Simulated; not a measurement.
Species: Pu XCII. Configuration: [He] 2s1. Calculated with a radial shooting solver on a logarithmic mesh with Libxc functionals: scalar-relativistic Kohn-Sham, LDA (Slater exchange, VWN5 correlation), spin-polarised, spherical densities, finite nucleus; open shells are filled with parallel spins first (spin-orbit coupling, left out, can overturn this in heavy ions); Fermi nuclear charge, rms radius 5.8948 fm.

Unscreened Slater integrals over Kohn-Sham orbitals (hartree). They are taken over the spin-up orbitals. Empty in this configuration: 2p.

F0(2s,2s): 16.958
F0(2s,1s): 24.295
G0(2s,1s): 2.7147
F0(2s,2p): 17.500
G1(2s,2p): 10.128
F0(1s,1s): 72.979
F0(1s,2p): 25.175
G1(1s,2p): 4.9174
F0(2p,2p): 18.440
F2(2p,2p): 8.6998

The calculation behind this took 0.05 s of wall time on one thread (processor not recorded).
